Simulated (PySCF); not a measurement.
Here is a job for PySCF.
```python
from pyscf import gto, scf, cc

mol = gto.M(
    atom='''
N    -0.00300257   -0.00278217    1.30927041
C     0.00324592    0.00300766   -1.41538575
C     0.00158461    1.17076713    0.66910507
C    -0.00464209   -1.17360018    0.66410906
C    -0.00155375   -1.19967832   -0.71622101
C     0.00482705    1.20271135   -0.71110135
H     0.00572175    0.00530176   -2.49497163
H     0.00261701    2.07147618    1.26547810
H    -0.00840101   -2.07683562    1.25663777
H    -0.00287879   -2.14464987   -1.23615694
H     0.00852759    2.14988403   -1.22700500
H    -0.00533904   -0.00494713    2.32808872
''',
    basis='sto-3g',
    charge=1,
    verbose=5,
)

mf = scf.RHF(mol)
mf.kernel()

mycc = cc.CCSD(mf)
mycc.level_shift = 0.2
mycc.kernel()
et = mycc.ccsd_t()
print('E(CCSD(T)) = %.10f' % (mycc.e_tot + et))
```

Q: Predict the MP2 correlation energy from CCSD(T)/STO-3G in PySCF.

A: -0.3488 Eh

Q: Estimate the nuclear repulsion energy that CCSD(T)/STO-3G returns for this input.

A: 217.2715 Eh

Q: Estimate the SCF-reference Mulliken (on the basis functions themselves) charges in atom order that CCSD(T)/STO-3G returns for this input.

A: N1 -0.25, C2 0.03, C3 0.13, C4 0.13, C5 -0.04, C6 -0.04, H7 0.14, H8 0.16, H9 0.16, H10 0.14, H11 0.14, H12 0.31

Q: What SCF-reference HOMO energy does CCSD(T)/STO-3G give?

A: -14.62 eV
